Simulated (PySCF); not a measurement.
# C4H9BOS2: core ionisation energies

Compound: BMe2(S2COMe), C₄H₉BOS₂.
Bonds: B1–C2, B1–C6, B1–S10, B1–S14, S10–C11, C11–O12, C11–S14, O12–C13. Hydrogens: H3, H4, H5 on C2; H7, H8, H9 on C6; H15, H16, H17 on C13.

The calculation used delta-SCF UKS SCAN, pcX-2 on the ionised atom, pcseg-1 elsewhere, spin-free X2C in PySCF. These are vertical core ionisation energies against the vacuum level, from separate self-consistent calculations with and without the core hole.

What binding energy does each computed site have?

```json
{"atom(s)": "B1", "environment": "boron bonded to 2 C and 2 S", "level": "B 1s", "binding energy (eV)": "195.12", "above the level's lowest (eV)": "0.00", "count": "1"}
{"atom(s)": "C2/C6", "environment": "carbon bonded to B and 3 H", "level": "C 1s", "binding energy (eV)": "289.46", "above the level's lowest (eV)": "0.00", "count": "2"}
{"atom(s)": "S10/S14", "environment": "sulfur bonded to B and C", "level": "S 1s", "binding energy (eV)": "2476.84", "above the level's lowest (eV)": "0.00", "count": "2"}
{"atom(s)": "C11", "environment": "carbon bonded to O and 2 S", "level": "C 1s", "binding energy (eV)": "293.86", "above the level's lowest (eV)": "+4.40", "count": "1"}
{"atom(s)": "O12", "environment": "oxygen bonded to 2 C", "level": "O 1s", "binding energy (eV)": "540.05", "above the level's lowest (eV)": "0.00", "count": "1"}
{"atom(s)": "C13", "environment": "carbon bonded to O and 3 H", "level": "C 1s", "binding energy (eV)": "293.14", "above the level's lowest (eV)": "+3.68", "count": "1"}
```

The listed C 1s values span 4.40 eV, from C2/C6 (bonded to 3 H and B) to C11 (bonded to O and 2 S).

Which photon energy gives electrons from C 1s of C13 a kinetic energy of 20 eV, and what is their de Broglie wavelength?

hν = 293.14 + 20 = 313.14 eV, recoil neglected; λ = 12.264 Å/√(E/eV) = 2.74 Å.

Topologically equivalent atoms share the value of their first member; where this conformer doesn't relate them by symmetry, their own values could differ. Not every level is listed. One conformer (not necessarily the lowest) at the PBE0-D3(BJ)/def2-SVP geometry, without solvent, vibrations or thermal averaging.

Hardware: Intel Xeon at 2.50 GHz, one thread, shared host with 64 logical CPUs at a one-minute load of 63. Cost: 3.3 min of wall time, 0.83 GiB resident at most.
